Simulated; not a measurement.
Relaxation of a periodic cell of 14 atoms, Pt4Se8NO (surface 1T-PtSe2 monolayer, adsorbate NO), to a largest force component of 0.03 eV/Å in at most 60 steps.

Level of theory: DFT PBE, scalar-relativistic, plane waves, PAW. Settings: cutoff 420 eV, k mesh 2x2x1, fermi-dirac smearing 0.02 eV, spin collinear.

```xyz
14
Lattice="7.5000 0.0000 0.0000 -3.7500 6.4952 0.0000 0.0000 0.0000 13.9000" Properties=species:S:1:pos:R:3:forces:R:3
Pt 0.000 0.000 2.450 0.96 0.67 -1.68
Se 1.875 1.083 3.900 0.08 0.02 -1.25
Se 0.000 2.165 1.000 0.25 -0.10 1.14
Pt -1.875 3.248 2.450 0.45 0.17 -0.69
Se 0.000 4.330 3.900 -0.06 -0.03 -1.37
Se -1.875 5.413 1.000 0.11 0.30 1.13
Pt 3.750 0.000 2.450 -0.11 -0.17 -0.06
Se 5.625 1.083 3.900 -0.80 1.12 -1.95
Se 3.750 2.165 1.000 -0.02 -0.02 1.45
Pt 1.875 3.248 2.450 -0.24 -0.04 -0.08
Se 3.750 4.330 3.900 0.83 -1.80 -2.15
Se 1.875 5.413 1.000 -0.02 0.02 1.30
N 2.806 5.875 4.670 -1.76 -0.46 2.00
O 2.806 5.875 5.850 0.34 0.31 2.19
```

Task: Where does it end, and by what steps?

Result: The run converged. The force dipped under the threshold on the way, but the program's further checks kept it going. Limits of this set-up: coarse k mesh, slab without dipole correction, a typed lattice constant that wasn't relaxed here. After 26 steps the energy has fallen by 2.687 eV; N13 moved furthest, 1.88 Å. Parted: Se8–N13 (2.09 → 3.91 Å), Se11–N13 (1.97 → 2.76 Å).

```json
{"step": "0", "energy less start (eV)": "0.0000", "largest force component (eV/Å)": "2.188", "accepted": "yes"}
{"step": "1", "energy less start (eV)": "-1.5328", "largest force component (eV/Å)": "3.540", "accepted": "yes"}
{"step": "2", "energy less start (eV)": "-2.0399", "largest force component (eV/Å)": "2.937", "accepted": "yes"}
{"step": "3", "energy less start (eV)": "-2.3722", "largest force component (eV/Å)": "1.611", "accepted": "yes"}
{"step": "4", "energy less start (eV)": "-2.5307", "largest force component (eV/Å)": "0.248", "accepted": "yes"}
{"step": "5", "energy less start (eV)": "-2.5959", "largest force component (eV/Å)": "0.090", "accepted": "yes"}
{"step": "6", "energy less start (eV)": "-2.6135", "largest force component (eV/Å)": "0.348", "accepted": "yes"}
{"step": "7", "energy less start (eV)": "-2.6312", "largest force component (eV/Å)": "0.806", "accepted": "yes"}
{"step": "8", "energy less start (eV)": "-2.6277", "largest force component (eV/Å)": "1.347", "accepted": "no"}
{"step": "9", "energy less start (eV)": "-2.6447", "largest force component (eV/Å)": "0.278", "accepted": "yes"}
{"step": "10", "energy less start (eV)": "-2.6533", "largest force component (eV/Å)": "0.321", "accepted": "yes"}
{"step": "11", "energy less start (eV)": "-2.6625", "largest force component (eV/Å)": "0.372", "accepted": "yes"}
{"step": "12", "energy less start (eV)": "-2.6635", "largest force component (eV/Å)": "0.907", "accepted": "yes"}
{"step": "13", "energy less start (eV)": "-2.6788", "largest force component (eV/Å)": "0.044", "accepted": "yes"}
{"step": "14", "energy less start (eV)": "-2.6788", "largest force component (eV/Å)": "0.044", "accepted": "yes"}
{"step": "15", "energy less start (eV)": "-2.6813", "largest force component (eV/Å)": "0.073", "accepted": "yes"}
{"step": "16", "energy less start (eV)": "-2.6808", "largest force component (eV/Å)": "0.606", "accepted": "no"}
{"step": "17", "energy less start (eV)": "-2.6834", "largest force component (eV/Å)": "0.019", "accepted": "yes"}
{"step": "18", "energy less start (eV)": "-2.6851", "largest force component (eV/Å)": "0.069", "accepted": "yes"}
{"step": "19", "energy less start (eV)": "-2.6863", "largest force component (eV/Å)": "0.220", "accepted": "yes"}
{"step": "20", "energy less start (eV)": "-2.6869", "largest force component (eV/Å)": "0.078", "accepted": "yes"}
{"step": "21", "energy less start (eV)": "-2.6870", "largest force component (eV/Å)": "0.109", "accepted": "yes"}
{"step": "22", "energy less start (eV)": "-2.6873", "largest force component (eV/Å)": "0.065", "accepted": "yes"}
{"step": "23", "energy less start (eV)": "-2.6873", "largest force component (eV/Å)": "0.061", "accepted": "yes"}
{"step": "24", "energy less start (eV)": "-2.6874", "largest force component (eV/Å)": "0.057", "accepted": "yes"}
{"step": "25", "energy less start (eV)": "-2.6874", "largest force component (eV/Å)": "0.030", "accepted": "yes"}
{"step": "26", "energy less start (eV)": "-2.6874", "largest force component (eV/Å)": "0.030", "accepted": "yes"}
```

```xyz
14
Lattice="7.5000 0.0000 0.0000 -3.7500 6.4952 0.0000 0.0000 0.0000 13.9000" Properties=species:S:1:pos:R:3
Pt 0.102 0.175 2.299
Se 1.976 1.260 3.613
Se 0.129 2.327 0.977
Pt -1.773 3.409 2.265
Se 0.092 4.500 3.601
Se -1.775 5.592 0.980
Pt 3.847 0.172 2.300
Se 5.725 1.258 3.596
Se 3.821 2.324 0.972
Pt 1.974 3.426 2.305
Se 3.857 4.501 3.590
Se 1.972 5.588 0.988
N 2.145 4.499 5.759
O 2.270 5.195 6.674
```

Whether the end is a true minimum wasn't checked by a vibrational analysis.

The run took 2.9 min on 4 threads of AMD EPYC 9R14 (Zen 4) (shared host), peak memory 2.1 GiB.
